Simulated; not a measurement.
The curium ion Cm2+, 94 electrons, occupied as [Xe] 4f14 5d10 5f8 6s1.5 6p6 7p0.5 (fractional occupations, a model configuration). Calculated with a radial shooting solver on a logarithmic mesh with Libxc functionals: scalar-relativistic Kohn-Sham, PBE, spin-polarised, spherical densities, finite nucleus; open shells are filled with parallel spins first (spin-orbit coupling, left out, can overturn this in heavy ions); Fermi nuclear charge, rms radius 5.8153 fm.

Unscreened Slater integrals over Kohn-Sham orbitals (cm^-1). They are taken over the spin-up orbitals.

\begin{tabular}{lr}
integral & value \\ \hline
F0(7p,7p) & 46080 \\
F2(7p,7p) & 25572 \\
F0(7p,5f) & 59039 \\
F2(7p,5f) & 10920 \\
G2(7p,5f) & 2931.6 \\
G4(7p,5f) & 2639.9 \\
F0(7p,6p) & 57481 \\
F2(7p,6p) & 14739 \\
G0(7p,6p) & 2640.2 \\
G2(7p,6p) & 3695.2 \\
F0(7p,6s) & 58645 \\
G1(7p,6s) & 4834.7 \\
F0(5f,5f) & 163340 \\
F2(5f,5f) & 80473 \\
F4(5f,5f) & 52250 \\
F6(5f,5f) & 38247 \\
F0(5f,6p) & 132540 \\
F2(5f,6p) & 59411 \\
G2(5f,6p) & 40281 \\
G4(5f,6p) & 29539 \\
F0(5f,6s) & 152490 \\
G3(5f,6s) & 48860 \\
F0(6p,6p) & 118450 \\
F2(6p,6p) & 64824 \\
F0(6p,6s) & 129650 \\
G1(6p,6s) & 80101 \\
F0(6s,6s) & 146490 \\
\end{tabular}

Derived for the open shells (J is the average intra-shell exchange parameter used in DFT+U). 5f: F4/F2 = 0.649, F6/F2 = 0.475, J = (286 F2 + 195 F4 + 250 F6)/6435 = 6646 cm^-1. 7p: J = F2/5 = 5114 cm^-1.

Timing: the calculation behind this took 0.46 s of wall time on one thread of Arm Neoverse N1. The host was shared with other jobs, which can slow a run.
